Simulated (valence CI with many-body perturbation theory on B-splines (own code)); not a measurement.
# Which ion has this spectrum?

A relativistic CI+MBPT calculation for an atom or ion with 51 electrons gives these levels (eV):

| J | Parity | E | g |
| --- | --- | --- | --- |
| 5/2 | odd | 0.000 | 0.62 |
| 7/2 | odd | 5.611 | 0.92 |
| 5/2 | odd | 7.085 | 0.96 |
| 3/2 | odd | 7.680 | 0.88 |
| 1/2 | odd | 8.582 | -0.32 |
| 9/2 | odd | 9.019 | 1.04 |
| 15/2 | odd | 10.466 | 1.01 |
| 11/2 | odd | 10.766 | 1.07 |
| 7/2 | odd | 11.095 | 1.21 |
| 13/2 | odd | 11.590 | 1.06 |
| 9/2 | odd | 13.366 | 1.22 |
| 5/2 | odd | 14.715 | 1.19 |
| 11/2 | odd | 15.415 | 1.20 |
| 9/2 | odd | 15.955 | 0.96 |

The energies are calculated, and their last digits are not significant.

Q: Which is it?
A. Fr36+
B. Ra37+
C. Ac38+
D. Rn35+

A: D. Rn35+, ground level (4f5/2^5) J=5/2.

Cost: the run behind this took 11 min of wall time on one thread of Intel Xeon at 2.3 GHz. The host was shared with other jobs.
